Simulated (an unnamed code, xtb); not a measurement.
Ranking isomers of C4H6F3N

8 gas-phase structures of C4H6F3N, from a drawn sample of its isomers (lower ones may exist). Each was relaxed with GFN2-xTB; where two conformers were screened, the lower at r2SCAN-D4/def2-SVP is listed:

A. `C=C(CN)C(F)(F)F`, a singlet
B. `[H]/N=C/[C@@H](C)C(F)(F)F`, a singlet
C. `FC(F)(F)C[C@@H]1CN1`, a singlet
D. `C/N=C/CC(F)(F)F`, a singlet
E. `[H]/N=C(\CF)CC(F)F`, a singlet
F. `N[C@@H]1C[C@@H]1C(F)(F)F`, a singlet
G. `[H]/N=C\[C@@H](C)C(F)(F)F`, a singlet
H. `C/C=N/CC(F)(F)F`, a singlet

**Question.** Which do you expect lowest at r2SCAN-D4/def2-SVP, and how would the others follow?

**Answer.** Calculated order at r2SCAN-D4/def2-SVP: B (0.0), G (2.7), H (3.8), D (4.6), A (8.8), F (9.5), C (14.0), E (15.2) kcal/mol. Less than 1 kcal/mol parts H and D; A and F, so the order within those pairs means little.

Energies above the lowest of each column, in kcal/mol; the last columns are at PBE0-D3(BJ)/def2-SVP geometries and were run for some of them only (a dash: not run or not comparable):

```json
{"structure": "B", "GFN2-xTB": "5.7", "HF/STO-3G": "1.6", "r2SCAN-D4/def2-SVP": "0.0", "PBE0-D3(BJ)/def2-SVP": "0.0", "CCSD(T)/def2-SVP + ΔMP2/def2-TZVPP": "0.0"}
{"structure": "G", "GFN2-xTB": "4.8", "HF/STO-3G": "1.6", "r2SCAN-D4/def2-SVP": "2.7", "PBE0-D3(BJ)/def2-SVP": "–", "CCSD(T)/def2-SVP + ΔMP2/def2-TZVPP": "–"}
{"structure": "H", "GFN2-xTB": "0.0", "HF/STO-3G": "0.4", "r2SCAN-D4/def2-SVP": "3.8", "PBE0-D3(BJ)/def2-SVP": "3.8", "CCSD(T)/def2-SVP + ΔMP2/def2-TZVPP": "4.4"}
{"structure": "D", "GFN2-xTB": "0.2", "HF/STO-3G": "0.0", "r2SCAN-D4/def2-SVP": "4.6", "PBE0-D3(BJ)/def2-SVP": "4.6", "CCSD(T)/def2-SVP + ΔMP2/def2-TZVPP": "5.3"}
{"structure": "A", "GFN2-xTB": "13.2", "HF/STO-3G": "13.8", "r2SCAN-D4/def2-SVP": "8.8", "PBE0-D3(BJ)/def2-SVP": "8.9", "CCSD(T)/def2-SVP + ΔMP2/def2-TZVPP": "–"}
{"structure": "F", "GFN2-xTB": "5.8", "HF/STO-3G": "8.4", "r2SCAN-D4/def2-SVP": "9.5", "PBE0-D3(BJ)/def2-SVP": "7.9", "CCSD(T)/def2-SVP + ΔMP2/def2-TZVPP": "14.2"}
{"structure": "C", "GFN2-xTB": "4.4", "HF/STO-3G": "6.3", "r2SCAN-D4/def2-SVP": "14.0", "PBE0-D3(BJ)/def2-SVP": "–", "CCSD(T)/def2-SVP + ΔMP2/def2-TZVPP": "–"}
{"structure": "E", "GFN2-xTB": "7.8", "HF/STO-3G": "13.7", "r2SCAN-D4/def2-SVP": "15.2", "PBE0-D3(BJ)/def2-SVP": "–", "CCSD(T)/def2-SVP + ΔMP2/def2-TZVPP": "–"}
```

CCSD(T)/def2-SVP + ΔMP2/def2-TZVPP puts B lowest of those it was run on; GFN2-xTB picks H, HF/STO-3G picks D. Some further structures that were screened fall inside this span and aren't listed. Flexible structures stand in one conformer each, not always the lowest. Frequencies (GFN2-xTB) were run for B, D, F, H alone. ΔMP2 is the change of the MP2 energy from the smaller to the larger basis.

Over these structures GFN2-xTB departs from r2SCAN-D4/def2-SVP by 4.6 kcal/mol on average once a common shift is removed. The r2SCAN-D4/def2-SVP energy: about 0.87 s on a shared host (unnamed code).
